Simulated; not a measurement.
Reactions of `O[SiH](O)Br`.

Calculated with an electronic-structure code (gas phase, PBE0-D4/def2-TZVP geometries, no zero-point term in ΔE). CCSD(T)/CBS is the MP2 limit (def2-TZVPP, def2-QZVPP) plus CCSD(T) − MP2 in def2-TZVPP, frozen cores. This one scheme is used for every species, atoms too. DFT in def2-TZVPP. B3LYP here is the variant with VWN-RPA as its local correlation; programs differ in this. Open shells (•) are unrestricted, without spin–orbit coupling. Spin–orbit coupling would lower the free atoms: a little for O, Si; clearly for Br. Bonds to Br are less sure, by a few kJ/mol each and by 10 to 20 or more in all where they break to atoms, as the def2 sets lack core-valence functions. Scalar relativity is left out up to krypton. One conformer a species, not always the lowest.

```
                                                      reaction  B3LYP-D4 (kJ/mol)  CCSD(T)/CBS(def2) (kJ/mol)
                    `O[SiH](O)Br` + HCl → `O[SiH](Cl)Br` + H₂O                 12                           9
`O[SiH](O)Br` + `N[SiH](Cl)Cl` → `O[SiH](O)N[SiH](Cl)Cl` + HBr                 24                          26
                  `O[SiH](O)Br` + CH₃OH → `CO[SiH](O)Br` + H₂O                 -4                          -6
                              `O[SiH](O)Br` → `OO` + `[SiH]Br`                725                         752
         `O[SiH](O)Br` + `O[SiH3]` → `O[SiH](Br)O[SiH3]` + H₂O                -21                         -23
                       `O[SiH](O)Br` → Br• + 3 H• + 2 O• + Si•               2532                        2584
    `O[SiH](O)Br` + `N[SiH](F)F` → `O[SiH](O)N[SiH](F)F` + HBr                 25                          27
                 `O[SiH](O)Br` + CH₃NH₂ → `CN[SiH](O)Br` + H₂O                 43                          40
```

Largest T1 diagnostic: 0.012, for Si•.

Wall times of runs on species here (2 to 12 atoms): PBE0-D4/def2-TZVPP single point (17 runs), 0.2 to 6.5 s each on 2 to 4 threads, plus one NVIDIA H100 GPU for 2 of the runs; PBE0-D4/def2-TZVP vibrational analysis (13 runs), 0.8 s to 3 min each on 2 to 4 threads. They ran on AMD EPYC 7B13 or AMD EPYC 7R13 (where recorded). Some hosts and some GPUs were shared, so the times are rough. The program was a development build.
